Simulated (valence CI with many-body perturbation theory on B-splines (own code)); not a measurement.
**Forbidden lines of Ra⁷⁴⁺**

Method: relativistic CI+MBPT: four valence electrons over a frozen Dirac-Fock core [Ne], radial functions for each j: 11 s, 11 p, 10 d, 8 f, 5 g, 2 h, with the one-electron correlation potential Σ1, the two-electron term Σ2, the three-electron term Σ3, Breit, model QED; selected CI, second order for the rest, scaled by the run's own slope (own B-spline code, finite nucleus).

No measured spectrum was set against this ion. As an estimate, large intervals hold to a few tenths of a per cent, small ones and those within an open d or f shell to about a per cent. Among the levels kept, up to 590 cm⁻¹ of a level comes from second order outside the variational space, and about a tenth of that is noise between levels of different J, which matters for small intervals.

Lines 1 to 14 of 14 in falling wavelength, among levels below 27357 × 10³ cm⁻¹, chosen from the decays that carry over 1 % of a level's rate. Wavelengths and rates use the calculated energies. Electric multipoles are in the length gauge, E1 and E2 with the static RPA response of the core. S is in atomic units (e²a₀⁴ for E2 and M2, e²a₀⁶ for E3), for M1 in squared Bohr magnetons. Weak lines are less certain than strong ones. Lines between different terms over intervals too small for the method are left out, as are lines whose strength nearly cancels.

Levels are named by their leading jj configuration (3d3/2^4 stands for four electrons in 3d with j = 3/2), which in mixed levels can hold well under half, so a name can repeat and another be missing. Letters in brackets count levels of one name in rising energy.

```tsv
λ vac (nm)	Upper	Lower	Type	A (s⁻¹)	S (a.u.)
1.604	(3s 3p1/2 3p3/2 3d5/2) J=4 [a]	(3s 3p1/2^2 3d5/2) J=3	M1	2.64e+09	3.64e+00
1.564	(3s 3p1/2 3p3/2 3d3/2) J=0 [a]	(3s 3p1/2^2 3d3/2) J=1	M1	2.63e+09	3.73e-01
1.529	(3s^2 3p3/2 3d5/2) J=4	(3s^2 3p1/2 3d5/2) J=3	M1	2.57e+09	3.07e+00
1.524	(3s^2 3p3/2 3d5/2) J=4	(3s^2 3p1/2 3d5/2) J=2	E2	9.09e+07	6.02e-04
1.509	(3s^2 3p1/2 3p3/2) J=1	(3s^2 3p1/2^2) J=0	M1	3.35e+09	1.28e+00
1.492	(3s^2 3p3/2^2) J=2	(3s^2 3p1/2 3p3/2) J=2	M1	2.58e+09	1.59e+00
1.492	(3s^2 3p3/2^2) J=2	(3s^2 3p1/2 3p3/2) J=2	E2	2.32e+08	7.64e-04
1.489	(3s^2 3p1/2 3p3/2) J=2	(3s^2 3p1/2^2) J=0	E2	1.31e+08	4.28e-04
1.472	(3s^2 3p3/2^2) J=2	(3s^2 3p1/2 3p3/2) J=1	M1	2.60e+09	1.54e+00
1.448	(3s^2 3p3/2^2) J=0	(3s^2 3p1/2 3p3/2) J=2	E2	3.75e+08	2.13e-04
1.430	(3s^2 3p3/2^2) J=0	(3s^2 3p1/2 3p3/2) J=1	M1	5.56e+09	6.02e-01
0.9392	(3s 3p1/2 3p3/2 3d3/2) J=4	(3s^2 3p1/2 3p3/2) J=2	E2	7.68e+08	4.51e-04
0.9271	(3s 3p1/2^2 3d3/2) J=2	(3s^2 3p1/2^2) J=0	E2	1.02e+09	3.12e-04
0.8993	(3p1/2^2 3d3/2^2) J=0	(3s 3p1/2^2 3d3/2) J=2	E2	3.51e+09	1.84e-04
```

Time and hardware: a run of the calculation behind this took 1.8 min of wall time on one thread of Arm Neoverse V2. The host was shared with other jobs.
